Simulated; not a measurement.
Md3.25+, 97.75 electrons, occupied as [Hg] 5f(up 6.5, down 6.5) 6p(up 2.75, down 2) (fractional occupations, a model configuration). All-electron calculation, scalar-relativistic Kohn-Sham, r2SCAN, spin-polarised, spherical densities, finite nucleus; meta-GGA in the generalised Kohn-Sham scheme; Fermi nuclear charge, rms radius 5.89 fm (estimated from 0.836 A^(1/3) + 0.57 fm). Program: a radial shooting solver on a logarithmic mesh with Libxc functionals.

Unscreened Slater integrals over Kohn-Sham orbitals (eV). They are taken over the spin-up orbitals.

integral    value
F0(5f,5f)  23.735
F2(5f,5f)  11.733
F4(5f,5f)  7.6511
F6(5f,5f)  5.6155
F0(5f,6p)  18.310
F2(5f,6p)  7.8936
G2(5f,6p)  4.9583
G4(5f,6p)  3.6887
F0(5f,6s)  21.298
G3(5f,6s)  6.4460
F0(6p,6p)  16.058
F2(6p,6p)  8.8202
F0(6p,6s)  17.600
G1(6p,6s)  10.775
F0(6s,6s)  19.959

Derived for the open shells (J is the average intra-shell exchange parameter used in DFT+U). 5f: F4/F2 = 0.652, F6/F2 = 0.479, J = (286 F2 + 195 F4 + 250 F6)/6435 = 0.9715 eV. 6p: J = F2/5 = 1.764 eV.

Run time: the run behind this took 0.42 s on one thread (processor not recorded).
